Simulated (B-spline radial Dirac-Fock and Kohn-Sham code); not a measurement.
Model: relaxed Dirac-Fock hole states (ΔSCF) with Breit and QED corrections and a finite nucleus. Program: a radial atomic solver. Correlation and solid-state effects are left out.

Q: An atom or ion in its tabulated ground configuration has these computed binding energies (the last is its least bound level). Which is it?

```
level  binding energy (eV)
   3s                810.3
3p3/2                671.6
3d3/2                477.1
   4s                218.9
4p1/2                179.8
4p3/2                174.6
   4d                118.8
```

A: Pd⁷⁺: Z = 46 with 39 electrons, [Kr] 4d3.

Q: Identify the element and charge state from the binding energies below (tabulated ground configuration; the least bound level is included).

```tsv
level	binding energy (eV)
2s	23860.2
2p3/2	19037.1
3s	7143.8
3d5/2	5064.3
4p3/2	2368.4
4d3/2	2098.1
4f	1703.2
```

A: Np³⁸⁺: Z = 93 with 55 electrons, [Kr] 4d10 4f9.

Q: An atom or ion in its tabulated ground configuration has these computed binding energies (the last is its least bound level). Which is it?

```
level  binding energy (eV)
   2s              40865.6
   3s              14445.0
3p1/2              13972.2
3d3/2              10971.9
3d5/2              10560.6
   4s               6962.9
   4p               6205.5
```

A: Mt⁷⁴⁺: Z = 109 with 35 electrons, [Ar] 3d10 4s2 4p5.

Q: Identify the element and charge state from the binding energies below (tabulated ground configuration; the least bound level is included).

| level | binding energy (eV) |
| --- | --- |
| 1s | 22024.2 |
| 2s | 4008.7 |
| 2p1/2 | 3760.4 |
| 2p3/2 | 3642.4 |
| 3s | 1350.9 |
| 3p3/2 | 1228.4 |
| 3d | 1094.6 |

A: Tc²³⁺: Z = 43 with 20 electrons, [Ar] 3d2. The hydrogen-like estimate √(E/Ry) = 40.2 for the K level lies 2.8 below Z (screening lowers it, relativity raises it); the outermost level, at 1094.6 eV, points to the charge.
